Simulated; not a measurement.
Reactions of C2H9NOSi (`OCCN[SiH3]`).

Computed with an electronic-structure code on PBE0-D4/def2-TZVP structures; ΔE is electronic, products minus reactants. CCSD(T)/CBS adds triple-zeta CCSD(T) − MP2 to the extrapolated MP2 energy (def2 sets, frozen cores). This one scheme is used for every species. DFT in def2-TZVPP. Triplets are unrestricted, without spin–orbit coupling. For Ge outer-core shells are correlated without core-valence functions, which leaves a few kJ/mol of doubt a bond. Scalar relativity is left out up to krypton. Each species was taken in one conformer, which may not be the lowest.

```tsv
reaction	HF/CBS(def2) (kcal/mol)	PBE-D4 (kcal/mol)
`OCCN[SiH3]` → `[CH2]` (triplet) + `OCN[SiH3]`	64.8	101.1
`OCCN[SiH3]` → `NCOC[SiH3]`	22.2	18.7
`OCCN[SiH3]` → `CC(O)N[SiH3]`	-7.8	-8.2
`OCCN[SiH3]` → `CN[SiH](C)O`	-54.7	-53.0
`OCCN[SiH3]` + NH₃ → `NCN[SiH3]` + CH₃OH	6.9	8.8
`OCCN[SiH3]` + `C[SiH2]BO` → `C[SiH2]BO[SiH3]` + `NCCO`	-11.7	-5.8
`OCCN[SiH3]` + `OB(O)O` → `OB(O)O[SiH3]` + `NCCO`	-13.6	-8.2
`OCCN[SiH3]` + `C[NH][GeH3]` → `C[N]([SiH3])[GeH3]` + `NCCO`	-1.4	-1.5
`OCCN[SiH3]` → `C[Si](C)(N)O`	-73.2	-73.3
`OCCN[SiH3]` + `B[SiH2]N` → `B[SiH2]N[SiH3]` + `NCCO`	-2.8	-1.4
```

Problem. Give the CCSD(T)/CBS values in the same order. (Best estimate.)

Solution. The program gave: 100.1, 21.7, -8.5, -56.1, 9.8, -8.3, -10.6, -2.8, -77.2, -2.5 kcal/mol.

Largest T1 diagnostic: 0.013, for `C[SiH2]BO`.

Wall times of runs on species here (3 to 14 atoms): PBE-D4/def2-TZVPP single point (19 runs), 0.5 to 18 s each on 2 to 4 threads, plus one NVIDIA H100 GPU for one of the runs; PBE0-D4/def2-TZVP vibrational analysis (13 runs), 1.9 s to 9.5 min each on 2 to 4 threads. They ran on various AMD EPYC and Arm Neoverse processors (where recorded). Some hosts and some GPUs were shared, and the program was a development build.
